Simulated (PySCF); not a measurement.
Someone meant to run B3LYP/cc-pVDZ, IEF-PCM(water) (PySCF) on CS₂, triplet, geometry from GFN2-xTB (a higher spin typed on purpose: for a closed-shell molecule this is an excited state).

Input for PySCF:
```python
from pyscf import gto, scf, dft, solvent

mol = gto.M(
    atom='''
S    -1.45823210    0.06470296    0.15607009
C    -0.02121593   -0.08924888   -0.59109538
S     1.46618807   -0.03123463    0.06559068
''',
    basis='cc-pvdz',
    spin=2,
    verbose=4,
)

mf = dft.UKS(mol)
mf.xc = 'b3lyp'
mf = mf.PCM()
mf.with_solvent.method = 'IEF-PCM'
mf.with_solvent.eps = 1.78
mf.kernel()
```

Output, abridged:

```
PySCF version 2.14.0

[INPUT] verbose = 4
[INPUT] num. atoms = 3
[INPUT] num. electrons = 38
[INPUT] charge = 0
[INPUT] spin (= nelec alpha-beta = 2S) = 2
[INPUT] symmetry False subgroup None
[INPUT] Mole.unit = angstrom
[INPUT] Symbol           X                Y                Z      unit          X                Y                Z       unit  Magmom
[INPUT]  1 S     -1.458232100000   0.064702960000   0.156070090000 AA   -2.755659295049   0.122270873849   0.294929726336 Bohr   0.0
[INPUT]  2 C     -0.021215930000  -0.089248880000  -0.591095380000 AA   -0.040092297178  -0.168655940124  -1.117008381696 Bohr   0.0
[INPUT]  3 S      1.466188070000  -0.031234630000   0.065590680000 AA    2.770693899405  -0.059024896302   0.123948421524 Bohr   0.0

nuclear repulsion = 108.725775243487
number of shells = 15
number of NR pGTOs = 108
number of NR cGTOs = 50
basis = cc-pvdz
ecp = {}

******** <class 'pyscf.solvent._attach_solvent.PCMUKS'> ********
method = PCMUKS
initial guess = minao
damping factor = 0
level_shift factor = 0
DIIS = <class 'pyscf.scf.diis.CDIIS'>
diis_start_cycle = 1
diis_space = 8
diis_damp = 0
SCF conv_tol = 1e-09
SCF conv_tol_grad = None
SCF max_cycles = 50
direct_scf = True
direct_scf_tol = 1e-13
number electrons alpha = 20  beta = 18
XC library pyscf.dft.libxc version 7.1.2
    S. Lehtola, C. Steigemann, M. J. T. Oliveira, and M. A. L. Marques,  SoftwareX 7, 1–5 (2018)
XC functionals = b3lyp
    P. J. Stephens, F. J. Devlin, C. F. Chabalowski, and M. J. Frisch,  J. Phys. Chem. 98, 11623 (1994)
radial grids:
    Treutler-Ahlrichs [JCP 102, 346 (1995); DOI:10.1063/1.469408] (M4) radial grids

becke partition: Becke, JCP 88, 2547 (1988); DOI:10.1063/1.454033
pruning grids: <function nwchem_prune>
grids dens level: 3
symmetrized grids: False
atomic radii adjust function: <function treutler_atomic_radii_adjust>
small_rho_cutoff = 0
******** <class 'pyscf.solvent.pcm.PCM'> (In testing) ********

WARN: PCM is an experimental feature. It is still in testing.
Features and APIs may be changed in the future.

lebedev_order = 29 (302 grids per sphere)
eps = 1.78
frozen = False
Set gradient conv threshold to 3.16228e-05
tot grids = 51880
PCM E_diel = -4.75857997703883e-05
Solvent Energy = -4.75857997703883e-05
init E= -834.78457570418

PCM E_diel = -0.000272403477645142
Solvent Energy = -0.000272403477645142
cycle= 1 E= -834.428197189014  delta_E= 0.356  |g|= 0.068  |ddm|= 1.54
PCM E_diel = -0.000435627041721523
Solvent Energy = -0.000435627041721523
cycle= 2 E= -834.431012326995  delta_E= -0.00282  |g|= 0.0628  |ddm|= 0.174
PCM E_diel = -0.00019530813545832
Solvent Energy = -0.00019530813545832
cycle= 3 E= -834.432330501824  delta_E= -0.00132  |g|= 0.0389  |ddm|= 0.0761
PCM E_diel = -0.000295641840182197
Solvent Energy = -0.000295641840182197
cycle= 4 E= -834.43321969342  delta_E= -0.000889  |g|= 0.00611  |ddm|= 0.0393
PCM E_diel = -0.00027280452938118
Solvent Energy = -0.00027280452938118
cycle= 5 E= -834.433245461638  delta_E= -2.58e-05  |g|= 0.00101  |ddm|= 0.00815
PCM E_diel = -0.000273636290445931
Solvent Energy = -0.000273636290445931
cycle= 6 E= -834.433246341221  delta_E= -8.8e-07  |g|= 0.000281  |ddm|= 0.00142
PCM E_diel = -0.000273660699472151
Solvent Energy = -0.000273660699472151
cycle= 7 E= -834.433246431306  delta_E= -9.01e-08  |g|= 9.31e-05  |ddm|= 0.000557
PCM E_diel = -0.000273648132447132
Solvent Energy = -0.000273648132447132
cycle= 8 E= -834.433246444629  delta_E= -1.33e-08  |g|= 3.02e-05  |ddm|= 0.00022
PCM E_diel = -0.000273617335772
Solvent Energy = -0.000273617335772
cycle= 9 E= -834.433246445585  delta_E= -9.56e-10  |g|= 3.34e-05  |ddm|= 9.06e-05
PCM E_diel = -0.000273613051771564
Solvent Energy = -0.000273613051771564
cycle= 10 E= -834.433246446486  delta_E= -9.01e-10  |g|= 7.63e-06  |ddm|= 4.59e-05
PCM E_diel = -0.000273619933608693
Solvent Energy = -0.000273619933608693
Extra cycle  E= -834.433246446484  delta_E= 2.16e-12  |g|= 1.19e-05  |ddm|= 2.34e-05
converged SCF energy = -834.433246446484  <S^2> = 2.0050802  2S+1 = 3.0033849
```

**Question.** Diagnose this run.

**Answer.** The optical dielectric constant of water was typed for the static one. The run ends without an error, but with the wrong result: -834.43325 Eh against -834.43383 Eh for the correct input (0.368 kcal/mol). Mend: 78.3553.
```diff
 mf.with_solvent.method = 'IEF-PCM'
-mf.with_solvent.eps = 1.78
+mf.with_solvent.eps = 78.3553
 mf.kernel()
```
